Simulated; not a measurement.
A set of 12 reactions (ligand exchange), with CCSD(T)/CBS values in kJ/mol:

```json
{"reaction": "`F[B](F)[AlH2]` + `O=CN[SiH3]` → `O=C[N]([AlH2])[SiH3]` + `FBF`", "ΔE": "-128.5"}
{"reaction": "`[CH3][AlH][O][SiH3]` + `B[SeH]` → `B[Se][AlH][CH3]` + `O[SiH3]`", "ΔE": "37.0"}
{"reaction": "`[SiH3][O][Al]([O][SiH3])[O][SiH3]` + `NC(O)(F)F` → `OC(F)(F)N[SiH3]` + `[OH][Al]([O][SiH3])[O][SiH3]`", "ΔE": "60.7"}
{"reaction": "`N[SiH2]S[SiH2]F` + `[NH2][AlH2]` → `F[SiH2][NH][AlH2]` + `N[SiH2]S`", "ΔE": "-2.0"}
{"reaction": "`C[CH](C)[GeH3]` + `CCN` → `CC[NH][GeH3]` + `CCC`", "ΔE": "-18.1"}
{"reaction": "`CC[SiH](O)F` + `C[SiH](N)O` → `C[Si@H](O)N[Si@@H](O)F` + `CC`", "ΔE": "-93.1"}
{"reaction": "`[F][Al]1[CH]=[C]1[SiH3]` + `[OH][GeH]([F])[F]` → `[F][GeH]([F])[O][SiH3]` + `[F][Al]1[CH]=[CH]1`", "ΔE": "-85.0"}
{"reaction": "`[SiH3]C1=CC1Cl` + `[NH2][Cd][OH]` → `[NH2][Cd][O][SiH3]` + `ClC1C=C1`", "ΔE": "-83.9"}
{"reaction": "`O[SiH](O)[SiH3]` + H₂S → `O[SiH]([SiH3])S` + H₂O", "ΔE": "36.5"}
{"reaction": "`C=[N][Al]([SiH3])[SiH3]` + `[OH][GeH]([F])[SH]` → `[OH][GeH]([F])[S][SiH3]` + `C=[N][AlH][SiH3]`", "ΔE": "-50.7"}
{"reaction": "`FCO[SiH2]Br` + `O[SiH3]` → `[SiH3]O[SiH2]Br` + `OCF`", "ΔE": "-24.5"}
{"reaction": "`CB(S)C[SiH3]` + `NB[SeH]` → `NB[Se][SiH3]` + `CB(C)S`", "ΔE": "-50.8"}
```

Isolated molecules relaxed with PBE0-D4/def2-TZVP; ΔE leaves out vibrations. CCSD(T)/CBS is the MP2 limit (def2-TZVPP, def2-QZVPP) plus CCSD(T) − MP2 in def2-TZVPP, frozen cores. This one scheme is used for every species. DFT in def2-TZVPP. B3LYP here is the variant with VWN-RPA as its local correlation; programs differ in this. Elements past krypton have def2 core potentials. For Br, Cd, Ge, Se outer-core shells are correlated without core-valence functions, which leaves a few kJ/mol of doubt a bond. Scalar relativity is left out up to krypton. One conformer a species, not always the lowest. Close contacts that the SMILES don't draw, and that count in the energies: H···Al 1.94 Å in `B[Se][AlH][CH3]`.

(1) Give the mean, mean absolute and largest difference (level minus CCSD(T)/CBS, kJ/mol) for: PBE0-D4, B3LYP-D4, ωB97X-V, ωB97M-V, B2PLYP, PBE, r2SCAN, PBE0, B3LYP, SCS-MP2/def2-TZVPP, CCSD/def2-TZVPP, CCSD(T)/def2-TZVPP, MP2/def2-QZVPP, HF/CBS(def2). (An estimate is asked.)

The largest T1 diagnostic in the set is 0.016, for `C=[N][Al]([SiH3])[SiH3]` (customary mark 0.02).

CCSD(T)/CBS is a level of theory with its own doubt, and the functionals carry their triple-zeta basis error, so these figures describe this set and don't rank the functionals.

## Answers

(1) The program gave:
```csv
level,mean,mean absolute,largest
PBE0-D4,2.8,5.7,12.8
B3LYP-D4,2.3,3.6,17.2
ωB97X-V,1.7,3.2,9.5
ωB97M-V,0.6,2.6,5.4
B2PLYP,1.4,4.0,15.7
PBE,6.0,9.8,22.7
r2SCAN,1.8,2.6,5.6
PBE0,3.5,5.9,17.0
B3LYP,3.8,6.0,21.5
SCS-MP2/def2-TZVPP,-1.0,5.3,11.9
CCSD/def2-TZVPP,0.9,5.0,13.6
CCSD(T)/def2-TZVPP,0.8,3.0,6.3
MP2/def2-QZVPP,-2.2,2.6,-11.6
HF/CBS(def2),-1.3,16.4,45.8
```

Wall-clock times of runs on species here (3 to 16 atoms): PBE0-D4/def2-TZVPP single point (47 runs), 0.2 to 10 s each on 2 to 8 threads, plus one NVIDIA H100 GPU for 2 of the runs; wB97X-V/def2-TZVPP single point (47 runs), 0.45 to 26 s each on 2 to 8 threads, plus one NVIDIA H100 GPU for 2 of the runs; wB97M-V/def2-TZVPP single point (47 runs), 0.55 to 66 s each on 2 to 8 threads, plus one NVIDIA H100 GPU for 2 of the runs; MP2/def2-QZVPP single point (39 runs), 2.6 to 86 s each on 2 to 8 threads, plus one NVIDIA H100 GPU for 5 of the runs; CCSD(T)/def2-QZVPP single point (8 runs), 1.4 s to 4.8 min each on 2 threads, plus one NVIDIA H100 GPU for 2 of the runs; PBE0-D4/def2-TZVP vibrational analysis (36 runs), 0.8 s to 12 min each on 2 to 8 threads, plus one NVIDIA H100 GPU for 4 of the runs. They ran on various AMD EPYC, Arm Neoverse and Intel Xeon processors (where recorded). Some hosts and some GPUs were shared, and the program was a development build.
